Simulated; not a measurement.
A set of 12 reactions (ligand exchange), with CCSD(T)/CBS values in kJ/mol:

| reaction | ΔE |
| --- | --- |
| `B[SiH](F)CC` + `BN` → `BNB` + `CC[SiH2]F` | -130.5 |
| `[OH][GeH2][C]#C[SiH3]` + `[OH][Sn][O][SiH3]` → `[SiH3][O][Sn][O][SiH3]` + `C#[C][GeH2][OH]` | -64.5 |
| `CO[SiH2][Se]C` + `O[SiH2]S` → `CO[SiH2]S[SiH2]O` + `C[SeH]` | -11.2 |
| `[SiH3][O][In]([SH])[Br]` + `C[O][Mg][OH]` → `C[O][Mg][O][SiH3]` + `[OH][In]([SH])[Br]` | -22.9 |
| `F[SiH]([SiH3])P` + CH₃NH₂ → `CNP` + `F[SiH2][SiH3]` | 49.1 |
| `CB(N)[SiH2]Cl` + `O[SiH2]S` → `O[SiH2]S[SiH2]Cl` + `CBN` | -83.4 |
| `[OH][Al]([Cl])[Cl]` + HBr → `[Cl][Al]([Cl])[Br]` + H₂O | -24.2 |
| `[NH2][Al]([F])[NH][SiH3]` + `OBOCF` → `FCOBO[SiH3]` + `[NH2][Al]([NH2])[F]` | -29.3 |
| `OC[SiH2][SbH2]` + NH₃ → `N[SiH2]CO` + `[SbH3]` | -8.6 |
| `BO[SiH2]N` + `N[SiH2]S` → `N[SiH2]S[SiH2]N` + `BO` | 23.1 |
| `O[SiH2][SiH2]Cl` + `NBO` → `NBO[SiH2]Cl` + `O[SiH3]` | -111.8 |
| `OB[SiH](O)F` + NH₃ → `N[SiH](O)F` + `BO` | -105.7 |

Gas-phase electronic energies from the program, PBE0-D4/def2-TZVP geometries. CBS: MP2 limit from def2 TZ/QZ plus the TZ coupled-cluster correction, frozen cores. This one scheme is used for every species. DFT in def2-TZVPP. Elements past krypton have def2 core potentials. For Br, Ge, In, Mg, Sb, Se, Sn outer-core shells are correlated without core-valence functions, which leaves a few kJ/mol of doubt a bond. Scalar relativity is left out up to krypton. Each species was taken in one conformer, which may not be the lowest.

(1) Give the mean, mean absolute and largest difference (level minus CCSD(T)/CBS, kJ/mol) for: PBE-D4, r2SCAN-D4, PBE0-D4, ωB97X-V, ωB97M-V, r2SCAN, PBE0, HF/def2-TZVPP, MP2/def2-TZVPP, SCS-MP2/def2-TZVPP, HF/def2-QZVPP, MP2/def2-QZVPP, SCS-MP2/def2-QZVPP, CCSD/CBS(def2). (An estimate is asked.)

The largest T1 diagnostic in the set is 0.016, for `[OH][Sn][O][SiH3]` (customary mark 0.02).

CCSD(T)/CBS is a level of theory with its own doubt, and the functionals carry their triple-zeta basis error, so these figures describe this set and don't rank the functionals.

## Answers

(1) The calculation gave: 
```csv
level,mean,mean absolute,largest
PBE-D4,7.3,10.6,27.9
r2SCAN-D4,1.5,3.8,7.9
PBE0-D4,4.0,6.6,19.0
ωB97X-V,0.3,3.4,-10.0
ωB97M-V,-1.6,3.3,-10.6
r2SCAN,1.7,3.8,9.1
PBE0,4.7,6.0,17.8
HF/def2-TZVPP,-6.7,13.5,28.9
MP2/def2-TZVPP,-3.0,4.5,-9.4
SCS-MP2/def2-TZVPP,-3.2,5.5,-12.9
HF/def2-QZVPP,-7.1,14.5,31.5
MP2/def2-QZVPP,-3.2,3.7,-8.9
SCS-MP2/def2-QZVPP,-3.4,5.0,-12.0
CCSD/CBS(def2),-0.6,2.2,5.6
```

Wall times of runs on species here (2 to 14 atoms): PBE-D4/def2-TZVPP single point (45 runs), 0.25 to 6.5 s each on 2 to 4 threads, plus one NVIDIA H100 GPU for 4 of the runs; wB97X-V/def2-TZVPP single point (45 runs), 0.5 to 18 s each on 2 to 4 threads, plus one NVIDIA H100 GPU for 4 of the runs; MP2/def2-QZVPP single point (33 runs), 4.3 to 33 s each on 2 to 4 threads, plus one NVIDIA H100 GPU for 6 of the runs; PBE0-D4/def2-TZVP vibrational analysis (34 runs), 0.8 s to 3.3 min each on 2 to 4 threads, plus one NVIDIA H100 GPU for 2 of the runs. They ran on various AMD EPYC, Arm Neoverse and Intel Xeon processors (where recorded). Some hosts and some GPUs were shared, and the program was a development build.
